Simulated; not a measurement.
Isolated molecules relaxed with PBE0-D4/def2-TZVP; ΔE leaves out vibrations. CBS: MP2 limit from def2 TZ/QZ plus the TZ coupled-cluster correction, frozen cores. Elements past krypton have def2 core potentials. For Ge, Sn outer-core shells are correlated without core-valence functions, which leaves a few kJ/mol of doubt a bond. Scalar relativity is left out up to krypton.

Reaction (substitution at a C–Si bond): `C[SiH](C)[SnH3]` + `[OH][GeH]` → `C[O][GeH]` + `C[SiH2][SnH3]`

```csv
species,HF/CBS(def2) energy (Eh)
`C[SiH](C)[SnH3]`,-583.90126
`[OH][GeH]`,-2151.47601
`C[O][GeH]`,-2190.51051
`C[SiH2][SnH3]`,-544.83767
```

(1) Work out ΔE.

Largest T1 diagnostic among the species: 0.016.

Results:

(1) ΔE = (-2190.51051) + (-544.83767) − (-583.90126) − (-2151.47601) = 0.02909 Eh = +76.4 kJ/mol. CCSD(T)/CBS gives +94.1 kJ/mol.

In def2-TZVPP, CCSD(T) changes the Hartree–Fock value by +14.1 kJ/mol (the triples alone add +0.7 kJ/mol) and MP2 changes it by +22.2 kJ/mol. The D4 term adds +3.2 kJ/mol with B3LYP and +2.1 kJ/mol with PBE0; it sums over pairs of atoms, weighted by their polarisabilities, and B3LYP, whose exchange is more repulsive, gets the larger term.

B3LYP here is the variant with VWN-RPA as its local correlation; programs differ in this.

Wall-clock times of runs on species here (4 to 14 atoms): PBE0-D4/def2-TZVPP single point (4 runs), 1.1 to 2.4 s each on 2 to 4 threads, plus one NVIDIA H100 GPU for one of the runs; PBE0-D4/def2-TZVP vibrational analysis (3 runs), 14 to 95 s each on 2 to 4 threads. They ran on AMD EPYC 7R13 or Arm Neoverse V2 (where recorded). Some hosts and some GPUs were shared, and the program was a development build.
